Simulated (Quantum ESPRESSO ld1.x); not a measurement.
Values are calculated unless marked as measured or tabulated.
Problem. The aim is neutral mendelevium in [Rn] 5f13 7s2. What will ld1.x (Quantum ESPRESSO 7.5) do with this input?

```
 &input
    zed=101.0,
    iswitch=1,
    rel=1,
    dft='PBESOL',
    config='[Rn] 5f13 7s2',
    verbosity='high',
    dx=0.002,
    prefix='ld1',
    max_out_wfc=37,
    file_charge='ld1.rho',
 /
```

Solution. Refused. The program stops in do_mesh with "ndmx is too small": the mesh holds 3500 points at most, so dx, xmin and rmax must fit that.

Output (excerpt):

```
     Program LD1 v.7.5 starts

 %%%%%%%%%%%%%%%%%%%%%%%%%%%%%%%%%%%%%%%%%%%%%%%%%%%%%%%%%%%%%%%%%%%%%%%%%%%%%%
     Error in routine do_mesh (1):
     ndmx is too small
 %%%%%%%%%%%%%%%%%%%%%%%%%%%%%%%%%%%%%%%%%%%%%%%%%%%%%%%%%%%%%%%%%%%%%%%%%%%%%%

     stopping ...
```

Run on one thread of a shared host, so times are rough (Intel(R) Xeon(R) Processor @ 2.60GHz): 0.41 s of CPU time, 1 s wall.
